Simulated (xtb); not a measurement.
FGe, charge +1, singlet, at a GFN2-xTB geometry (a state made from the parent by changing its charge).

Input for xtb:
```
$ xtb mol.xyz --gfn 1 --chrg 1 --vomega --json

# file mol.xyz
2

F     -0.00000000    -0.00000000    -1.32970099
Ge     0.00000000     0.00000000     0.37397840
```

Q: What does this run give for the vertical electron affinity (with the method's empirical shift), vertical ionisation energy (with the method's empirical shift)?

A: 
```json
{
  "vertical electron affinity (with the method's empirical shift)": "7.27 eV",
  "vertical ionisation energy (with the method's empirical shift)": "22.56 eV"
}
```
